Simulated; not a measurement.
All-electron atom: Sg VII in [Rn] 5f14. Calculated with a radial shooting solver on a logarithmic mesh with Libxc functionals: scalar-relativistic Kohn-Sham, LB94 model potential, spin-polarised, spherical densities, finite nucleus; Fermi nuclear charge, rms radius 5.97 fm (estimated from 0.836 A^(1/3) + 0.57 fm).

Unscreened Slater integrals over Kohn-Sham orbitals (eV). They are taken over the spin-up orbitals.

F0(5f,5f): 28.993
F2(5f,5f): 14.661
F4(5f,5f): 9.6980
F6(5f,5f): 7.1724
F0(5f,6p): 21.516
F2(5f,6p): 9.0197
G2(5f,6p): 4.9058
G4(5f,6p): 3.8048
F0(5f,6s): 25.043
G3(5f,6s): 7.1131
F0(5f,5d): 32.263
F2(5f,5d): 16.074
F4(5f,5d): 10.628
G1(5f,5d): 19.742
G3(5f,5d): 12.333
G5(5f,5d): 8.8574
F0(6p,6p): 18.600
F2(6p,6p): 10.261
F0(6p,6s): 20.310
G1(6p,6s): 12.231
F0(6p,5d): 22.561
F2(6p,5d): 7.6352
G1(6p,5d): 2.1218
G3(6p,5d): 2.0712
F0(6s,6s): 22.925
F0(6s,5d): 26.805
G2(6s,5d): 4.8187
F0(5d,5d): 36.950
F2(5d,5d): 19.503
F4(5d,5d): 13.340

Timing: the calculation behind this took 0.44 s on one thread (processor not recorded).
